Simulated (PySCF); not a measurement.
Bonds: Cu1-N2 1.928 Å, Cu1-C13 1.853 Å, N2-C3 1.342 Å, N2-C7 1.342 Å, C3-C4 1.389 Å, C4-C5 1.393 Å, C5-C6 1.393 Å, C6-C7 1.389 Å, C13-N14 1.165 Å. C3 carries H8; C4 carries H9; C5 carries H10; C6 carries H11; C7 carries H12.

Theoretical values (PySCF 2.14): shieldings: GIAO B3LYP/pcSseg-1 (pcSseg-2 on Cu), PBE0-D3(BJ)/def2-SVP structure. A single conformation, non-relativistic, averaged over atoms made equivalent by symmetry, fast rotation or ring inversion, isolated molecule.

δ = σ(ref) − σ, references computed at the same level: TMS for $^{13}$C (σref 179.24) and $^{1}$H (σref 31.38); $^{15}$N (σref 263.54) against NH3.

```json
{"atoms": "H10", "nucleus": "$^{1}$H", "count": "1", "δ (ppm)": "?"}
{"atoms": "C5", "nucleus": "$^{13}$C", "count": "1", "δ (ppm)": "146.1"}
{"atoms": "N14", "nucleus": "$^{15}$N", "count": "1", "δ (ppm)": "362.1"}
{"atoms": "C3/C7", "nucleus": "$^{13}$C", "count": "2", "δ (ppm)": "156.1"}
{"atoms": "C13", "nucleus": "$^{13}$C", "count": "1", "δ (ppm)": "132.5"}
{"atoms": "C4/C6", "nucleus": "$^{13}$C", "count": "2", "δ (ppm)": "?"}
{"atoms": "H9/H11", "nucleus": "$^{1}$H", "count": "2", "δ (ppm)": "7.42"}
{"atoms": "N2", "nucleus": "$^{15}$N", "count": "1", "δ (ppm)": "289.6"}
{"atoms": "H8/H12", "nucleus": "$^{1}$H", "count": "2", "δ (ppm)": "?"}
```

Fill in the missing shifts.

Results:


- C4/C6: 131.9 ppm, carbon bonded to 2 C, H
- H8/H12: 8.49 ppm, hydrogen on a carbon bonded to C, N
- H10: 7.87 ppm, hydrogen on a carbon bonded to 2 C

Shifts are as computed, not scaled to solution data. Of 1313 compounds with measured shifts, 239 miss one by over three times the rms of a fit or turn the order of signals round; such compounds aren't used in these exercises. Experimental scales use liquid or dissolved standards, which lie at an offset from isolated NH3 (liquid NH3: subtract about 20 ppm). Unscaled 15N shifts of sp2 nitrogen come out 20 to 40 ppm too high even then.

Run time: the B3LYP/pcSseg-1 Cu:pcSseg-2 NMR shielding run behind this (14 atoms in its input) took 2.5 min (wall time) on one thread of Intel Xeon at 2.5 GHz, with a peak memory of 1.2 GiB. The host was shared, so the time is rough.
